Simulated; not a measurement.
Polarisability of the plutonium ion Pu2+, [Rn] 5f6, at imaginary frequency. Method: scalar-relativistic Kohn-Sham, LDA (Slater exchange, Perdew-Wang correlation), spin-polarised, spherical densities, finite nucleus; open shells are filled with parallel spins first (spin-orbit coupling, left out, can overturn this in heavy ions); Fermi nuclear charge, rms radius 5.8948 fm; computed with a radial shooting solver on a logarithmic mesh with Libxc functionals. Response by self-consistent Sternheimer equations with the Hartree and adiabatic LDA kernel, the relativistic mass of each level held fixed and spin-orbit coupling left out.

| w (hartree) | alpha1(iw) (bohr^3) |
|---|---|
| 0.00266 | 16.26 |
| 0.0143 | 16.17 |
| 0.0360 | 15.71 |
| 0.0697 | 14.58 |
| 0.118 | 12.91 |
| 0.186 | 11.29 |
| 0.280 | 9.995 |
| 0.413 | 8.833 |
| 0.605 | 7.534 |
| 0.892 | 5.956 |
| 1.35 | 4.199 |
| 2.12 | 2.559 |
| 3.59 | 1.296 |
| 6.94 | 0.4919 |
| 17.5 | 0.1112 |

Static values: alpha1 = 16.26 bohr^3 (2.409 angstrom^3; uncoupled 43.65).

The run behind this took 1.9 s on one thread (processor not recorded).
